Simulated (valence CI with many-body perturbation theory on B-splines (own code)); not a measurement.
## Lr⁸⁹⁺: calculated level list

Method: valence CI with perturbative core correlation (CI+MBPT): four valence electrons over a frozen Dirac-Fock core [Ne], radial functions for each j: 11 s, 11 p, 10 d, 8 f, 5 g, 2 h, with the one-electron correlation potential Σ1 (screened to all orders), the two-electron term Σ2, the three-electron term Σ3, Breit, model QED; selected single and double excitations, second order for the rest, scaled by the run's own slope (own B-spline code, finite nucleus).

No measured spectrum was set against this ion. As an estimate, large intervals hold to a few tenths of a per cent, small ones and those within an open d or f shell to about a per cent. Among the levels kept, up to 660 cm⁻¹ of a level comes from second order outside the variational space, and about a tenth of that is noise between levels of different J, which matters for small intervals.

Levels 91 to 135 of 169, with energies above the lowest level, (3s^2 3p1/2^2) J=0. "Leading %" is the weight of the configuration and term that name the level; weights of strongly mixed levels are sums over their largest components and can fall short. In the jj column 3d3/2^4 stands for four electrons in 3d with j = 3/2. Lifetimes count E1, E2, E3, M1 and M2 decay at the calculated energies, and are blank where another channel may lead or the interval is too uncertain; long ones can be off by a factor of two.

| No. | Configuration | Term | J | E (Ry) | Leading % | g | Lifetime | Leading jj |
| --- | --- | --- | --- | --- | --- | --- | --- | --- |
| 91 | 3s.3p.3d2 | 3D° | 1 | 377.59 | 47 | 0.987 | 256 fs | 3s 3p1/2 3d3/2 3d5/2 (95 %) |
| 92 | 3p3.3d | 3P° | 1 | 377.75 | 19 | 1.134 | 133 fs | 3p1/2^2 3p3/2 3d5/2 (66 %) |
| 93 | 3s.3p.3d2 | 3P° | 0 | 377.96 | 49 |  | 270 fs | 3s 3p1/2 3d3/2 3d5/2 (98 %) |
| 94 | 3s.3p.3d2 | 3P° | 2 | 379.31 | 23 | 1.304 | 17.1 fs | 3s 3p1/2 3d3/2 3d5/2 (100 %) |
| 95 | 3s.3p.3d2 | 5D° | 3 | 379.31 | 12 | 1.182 | 14.4 fs | 3s 3p1/2 3d3/2 3d5/2 (81 %) |
| 96 | 3s.3p.3d2 | 3F° | 4 | 380.06 | 31 | 1.202 | 11.0 fs | 3s 3p1/2 3d3/2 3d5/2 (83 %) |
| 97 | 3s.3p.3d2 | 3F° | 2 | 381.32 | 12 | 1.164 | 10.2 fs | 3s 3p1/2 3d3/2 3d5/2 (84 %) |
| 98 | 3s.3p.3d2 | 3G° | 3 | 381.37 | 23 | 1.034 | 11.5 fs | 3s 3p1/2 3d3/2 3d5/2 (82 %) |
| 99 | 3s.3p.3d2 | 1P° | 1 | 382.72 | 13 | 1.096 | 9.14 fs | 3s 3p1/2 3d3/2 3d5/2 (71 %) |
| 100 | 3s2.3d2 | 3F | 4 | 383.58 | 76 | 1.168 | 269 fs | 3s^2 3d5/2^2 (98 %) |
| 101 | 3s2.3d2 | 1D | 2 | 384.76 | 47 | 1.180 | 244 fs | 3s^2 3d5/2^2 (98 %) |
| 102 | 3s2.3d2 | 1S | 0 | 387.74 | 62 |  | 215 fs | 3s^2 3d5/2^2 (98 %) |
| 103 | 3p2.3d2 | 3F | 3 | 399.54 | 34 | 1.056 | 531 fs | 3p1/2^2 3d3/2 3d5/2 (99 %) |
| 104 | 3p2.3d2 | 3P | 2 | 400.79 | 23 | 1.145 | 503 fs | 3p1/2^2 3d3/2 3d5/2 (99 %) |
| 105 | 3p2.3d2 | 1G | 4 | 401.15 | 27 | 1.029 | 499 fs | 3p1/2^2 3d3/2 3d5/2 (99 %) |
| 106 | 3p2.3d2 | 3P | 1 | 401.51 | 38 | 1.481 | 478 fs | 3p1/2^2 3d3/2 3d5/2 (99 %) |
| 107 | 3s.3p.3d2 | 5D° | 4 | 402.28 | 35 | 1.287 | 259 fs | 3s 3p1/2 3d5/2^2 (100 %) |
| 108 | 3s.3p.3d2 | 3D° | 2 | 403.97 | 25 | 1.340 | 253 fs | 3s 3p1/2 3d5/2^2 (100 %) |
| 109 | 3s.3p.3d2 | 3G° | 5 | 404.18 | 41 | 1.192 | 316 fs | 3s 3p1/2 3d5/2^2 (100 %) |
| 110 | 3s.3p.3d2 | 3D° | 3 | 405.78 | 30 | 1.207 | 269 fs | 3s 3p1/2 3d5/2^2 (100 %) |
| 111 | 3s.3p.3d2 | 3G° | 4 | 406.07 | 29 | 1.051 | 268 fs | 3s 3p1/2 3d5/2^2 (99 %) |
| 112 | 3s.3p.3d2 | 3D° | 3 | 406.28 | 37 | 1.140 | 183 fs | 3s 3p1/2 3d5/2^2 (98 %) |
| 113 | 3s.3p.3d2 | 3F° | 2 | 406.86 | 27 | 1.039 | 205 fs | 3s 3p1/2 3d5/2^2 (99 %) |
| 114 | 3s.3p.3d2 | 3D° | 1 | 406.97 | 30 | 1.150 | 197 fs | 3s 3p1/2 3d5/2^2 (99 %) |
| 115 | 3s.3p.3d2 | 3P° | 0 | 407.22 | 75 |  | 229 fs | 3s 3p1/2 3d5/2^2 (99 %) |
| 116 | 3s.3p.3d2 | 3P° | 1 | 409.24 | 47 | 1.279 | 195 fs | 3s 3p1/2 3d5/2^2 (99 %) |
| 117 | 3p2.3d2 | 3F | 4 | 429.12 | 34 | 1.168 | 301 fs | 3p1/2^2 3d5/2^2 (99 %) |
| 118 | 3p2.3d2 | 3P | 2 | 430.33 | 23 | 1.180 | 267 fs | 3p1/2^2 3d5/2^2 (99 %) |
| 119 | 3p2.3d2 | 3P | 0 | 433.27 | 62 |  | 227 fs | 3p1/2^2 3d5/2^2 (99 %) |
| 120 | 3s.3p3 | 3P° | 2 | 437.01 | 50 | 1.456 | 18.6 fs | 3s 3p3/2^3 (99 %) |
| 121 | 3s.3p3 | 1P° | 1 | 441.04 | 34 | 1.153 | 7.83 fs | 3s 3p3/2^3 (99 %) |
| 122 | 3p4 | 1D | 2 | 459.11 | 20 | 1.286 | 18.6 fs | 3s 3p3/2^2 3d3/2 (70 %) |
| 123 | 3s.3p2.3d | 5P | 1 | 460.09 | 33 | 1.775 | 18.9 fs | 3s 3p3/2^2 3d3/2 (71 %) |
| 124 | 3s.3p2.3d | 3F | 3 | 461.00 | 25 | 1.250 | 17.1 fs | 3s 3p3/2^2 3d3/2 (99 %) |
| 125 | 3p4 | 3P | 1 | 461.42 | 49 | 1.392 | 7.77 fs | 3s 3p3/2^2 3d3/2 (50 %) |
| 126 | 3s.3p2.3d | 3F | 4 | 461.54 | 43 | 1.190 | 17.4 fs | 3s 3p3/2^2 3d3/2 (100 %) |
| 127 | 3p4 | 1D | 2 | 461.95 | 26 | 1.163 | 10.7 fs | 3s 3p3/2^2 3d3/2 (60 %) |
| 128 | 3s.3p2.3d | 3D | 1 | 464.69 | 61 | 0.608 | 10.1 fs | 3s 3p3/2^2 3d3/2 (95 %) |
| 129 | 3s.3p2.3d | 3F | 3 | 466.12 | 32 | 0.983 | 6.88 fs | 3s 3p3/2^2 3d3/2 (99 %) |
| 130 | 3s.3p2.3d | 3D | 2 | 466.13 | 47 | 1.085 | 9.57 fs | 3s 3p3/2^2 3d3/2 (97 %) |
| 131 | 3s.3p2.3d | 3P | 0 | 466.35 | 79 |  | 6.63 fs | 3s 3p3/2^2 3d3/2 (98 %) |
| 132 | 3s.3p2.3d | 3D | 1 | 467.52 | 36 | 1.050 | 5.53 fs | 3s 3p3/2^2 3d3/2 (82 %) |
| 133 | 3s.3p2.3d | 3F | 2 | 468.13 | 24 | 1.041 | 4.81 fs | 3s 3p3/2^2 3d3/2 (71 %) |
| 134 | 3p3.3d | 3F° | 2 | 482.21 | 36 | 1.006 | 15.5 fs | 3p1/2 3p3/2^2 3d3/2 (78 %) |
| 135 | 3p3.3d | 5D° | 1 | 482.84 | 38 | 1.016 | 13.2 fs | 3p1/2 3p3/2^2 3d3/2 (87 %) |

Where two levels of one J and parity lie close, their mixing, g and order are uncertain.

A run of the calculation behind this took 1.9 min of wall time on one thread of Arm Neoverse V2. The host was shared, so the time is rough.
